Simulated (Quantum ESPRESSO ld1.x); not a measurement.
Results of a calculation; reference values are marked as such.
Q: Coherent X-ray form factor from a spherical all-electron density. Code: ld1.x of Quantum ESPRESSO 7.5. Model: Dirac Kohn-Sham, PBEsol, spin-unpolarised, spherical densities, point nucleus.

sin(theta)/lambda (1/angstrom)  f0 (electrons)
0.05                                    56.942
0.1                                     56.767
0.15                                    56.478
0.2                                     56.077
0.25                                    55.567
0.3                                     54.954
0.4                                     53.435
0.5                                     51.573
0.6                                     49.426
0.8                                     44.542
1                                       39.315
1.25                                    33.006
1.5                                     27.528
2                                       19.914

The species is in the configuration that NIST lists as its ground one. Which atom or ion scatters so?

A: The fermium ion Fm43+, [Kr] 4d10 4f11. Extrapolating in s^2 from the first two rows gives f0(0) = 57.0, near the electron count 57; among species with that count, the fall with angle is slower the higher Z, and the table is that of Z = 100; from so few rows the species is fixed only to a neighbour or two.

Run time: the run behind this took 0.72 s of wall time on one thread (processor not recorded).
